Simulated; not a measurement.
C₂H₈B₆⁻, that is closo-1,2-C2B6 with one electron more. The state is a doublet with charge -1. Geometry PBE-D4/def2-SVP, that of the neutral singlet.

```xyz
16

C     1.166   -0.399    0.628
C     0.533   -1.217   -0.386
B    -1.407    0.545    0.438
B    -0.529    1.296   -0.714
B    -0.480   -0.803    0.947
B     0.915    0.390   -0.885
B     0.322    0.933    0.852
B    -0.783   -0.494   -0.918
H     2.090   -0.694    1.140
H     0.936   -2.184   -0.709
H    -2.489    0.806    0.904
H    -0.759    2.284   -1.367
H    -0.703   -1.654    1.772
H     1.870    0.544   -1.606
H     0.736    1.714    1.676
H    -1.417   -1.066   -1.773
```

LC-ωPBE has ω = 0.4 bohr⁻¹. At PBE-D4/def2-TZVPD, PBE0-D4/def2-TZVPD the highest occupied level of the charge -1 doublet lies above zero (up to 2.11 eV). By energy differences its removal costs 0.44 eV (vertical, to the charge 0 singlet, at PBE-D4/def2-TZVPD); a positive level beside a positive removal energy at the same level points to self-interaction error.

**Question.** Estimate the α-spin orbital energies around the gap (eV) with PBE-D4/def2-TZVPD, PBE0-D4/def2-TZVPD, LC-ωPBE/def2-TZVPD.

**Answer.** 
```json
{"orbital": "HOMO−5", "PBE-D4/def2-TZVPD": "-3.51", "PBE0-D4/def2-TZVPD": "-4.86", "LC-ωPBE/def2-TZVPD": "-7.66"}
{"orbital": "HOMO−4", "PBE-D4/def2-TZVPD": "-3.45", "PBE0-D4/def2-TZVPD": "-4.66", "LC-ωPBE/def2-TZVPD": "-7.47"}
{"orbital": "HOMO−3", "PBE-D4/def2-TZVPD": "-2.55", "PBE0-D4/def2-TZVPD": "-3.79", "LC-ωPBE/def2-TZVPD": "-6.49"}
{"orbital": "HOMO−2", "PBE-D4/def2-TZVPD": "-2.18", "PBE0-D4/def2-TZVPD": "-3.33", "LC-ωPBE/def2-TZVPD": "-5.97"}
{"orbital": "HOMO−1", "PBE-D4/def2-TZVPD": "-1.16", "PBE0-D4/def2-TZVPD": "-2.22", "LC-ωPBE/def2-TZVPD": "-4.76"}
{"orbital": "HOMO", "PBE-D4/def2-TZVPD": "2.11", "PBE0-D4/def2-TZVPD": "1.37", "LC-ωPBE/def2-TZVPD": "-0.83"}
{"orbital": "LUMO", "PBE-D4/def2-TZVPD": "2.65", "PBE0-D4/def2-TZVPD": "3.09", "LC-ωPBE/def2-TZVPD": "4.05"}
{"orbital": "LUMO+1", "PBE-D4/def2-TZVPD": "3.15", "PBE0-D4/def2-TZVPD": "3.55", "LC-ωPBE/def2-TZVPD": "4.39"}
{"orbital": "LUMO+2", "PBE-D4/def2-TZVPD": "3.21", "PBE0-D4/def2-TZVPD": "3.57", "LC-ωPBE/def2-TZVPD": "4.41"}
{"orbital": "LUMO+3", "PBE-D4/def2-TZVPD": "3.41", "PBE0-D4/def2-TZVPD": "3.77", "LC-ωPBE/def2-TZVPD": "4.53"}
{"orbital": "LUMO+4", "PBE-D4/def2-TZVPD": "3.67", "PBE0-D4/def2-TZVPD": "3.99", "LC-ωPBE/def2-TZVPD": "4.68"}
{"orbital": "LUMO+5", "PBE-D4/def2-TZVPD": "3.71", "PBE0-D4/def2-TZVPD": "4.02", "LC-ωPBE/def2-TZVPD": "4.70"}
{"orbital": "β HOMO", "PBE-D4/def2-TZVPD": "-1.11", "PBE0-D4/def2-TZVPD": "-2.16", "LC-ωPBE/def2-TZVPD": "-4.71"}
{"orbital": "β LUMO", "PBE-D4/def2-TZVPD": "2.72", "PBE0-D4/def2-TZVPD": "3.16", "LC-ωPBE/def2-TZVPD": "4.05"}
```

Wall times with 16 atoms in the input: PBE-D4/def2-TZVPD single point, 34 s; LC-wPBE/def2-TZVPD single point, 47 s; PBE0-D4/def2-TZVPD single point, 63 s. They ran on 4 threads of Intel Xeon at 2.5 GHz. Launch command: `dft run in.yaml --threads 4 --pin off --events-out ev --progress --plain --max-ram 4787MiB`. Each time covers all that its run computed. The hosts were shared, so the times are rough. The program was a development build.
